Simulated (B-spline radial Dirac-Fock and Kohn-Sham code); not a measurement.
Method: ΔSCF Dirac-Fock with Breit, self-energy and vacuum polarisation, finite nucleus, configuration average. Computed with a radial atomic solver. Free atoms and ions in their tabulated ground configurations, energies from the vacuum level.

Q: Order these levels by binding energy, lowest first.
A. Zn⁵⁺ 3d
B. Gd⁵⁺ 4f
C. Pt²⁺ 5p1/2
D. Pt⁷⁺ 5d
E. Lr⁵⁺ 5f
F. Ni³⁺ 3p1/2

A: B (78.15 eV), E (80.80 eV), C (98.38 eV), D (107.0 eV), A (109.8 eV), F (126.9 eV).
